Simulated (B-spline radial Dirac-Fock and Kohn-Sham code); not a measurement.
## What relativity does to the binding energies of Mt³⁵⁺

System: meitnerium as Mt³⁵⁺ in the configuration [Xe] 4f14 5d6 (predicted ground configuration).

Both columns are ΔSCF binding energies of the configuration average from an atomic code on a B-spline grid: non-relativistic Hartree-Fock with a point nucleus, and Dirac-Fock with a finite nucleus and the Coulomb interaction alone, averaged over the two j levels with weights 2j+1.

| shell | Hartree-Fock (eV) | Dirac-Fock (eV) | shift (eV) | shift (%) |
| --- | --- | --- | --- | --- |
| 1s | 144704.4 | 179813.9 | +35109.46 | +24.26 |
| 2s | 27069.5 | 37129.3 | +10059.83 | +37.16 |
| 2p | 26337.5 | 29877.5 | +3540.05 | +13.44 |
| 3s | 8099.2 | 10768.9 | +2669.67 | +32.96 |
| 3p | 7730.6 | 8773.0 | +1042.42 | +13.48 |
| 3d | 7049.4 | 7026.8 | -22.64 | -0.32 |
| 4s | 3040.9 | 3838.0 | +797.12 | +26.21 |
| 4p | 2859.1 | 3168.1 | +308.92 | +10.80 |
| 4d | 2520.6 | 2517.7 | -2.87 | -0.11 |
| 4f | 2048.0 | 1974.8 | -73.13 | -3.57 |
| 5s | 1450.3 | 1712.5 | +262.26 | +18.08 |
| 5p | 1361.9 | 1463.0 | +101.12 | +7.42 |
| 5d | 1207.7 | 1208.7 | +0.98 | +0.08 |

Relativity binds 1s, 2s, 2p, 3s, 3p, 4s, 4p, 5s, 5p, 5d more strongly, among those listed most of all 2s in relative terms, and 3d, 4d, 4f more weakly, because the contracted s and p shells screen the nucleus better.

Values without a named source are computed, but for edge energies of neutral atoms, which are taken from tables.
